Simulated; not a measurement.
Input:

Input:
```yaml
crystal:
  periodic: [false, false, false]
  atoms:
    - {symbol: Si, position_ang: [0.02140107, 1.02022011, 0.84664514]}
    - {symbol: H, position_ang: [-0.40794717, 1.93007904, -0.32552620]}
    - {symbol: Si, position_ang: [0.00549076, -0.85528764, -0.60906971]}
    - {symbol: H, position_ang: [0.94334175, -0.85267924, -1.79613590]}
    - {symbol: H, position_ang: [-1.29793525, -1.23844494, -1.27462855]}
    - {symbol: H, position_ang: [0.38605502, -2.14800945, 0.07023460]}
basis:
  gaussian:
    orbitals: def2-TZVPD
hamiltonian:
  xc: {name: r2SCAN}
total_charge: -1
magnetization: {spin_polarized: true, initial_magnetization: 1}
output: {forces: true}
```

Question: What final total energy does it print?

Answer: -581.32686 Eh (r2SCAN/def2-TZVPD). The basis has 122 functions.
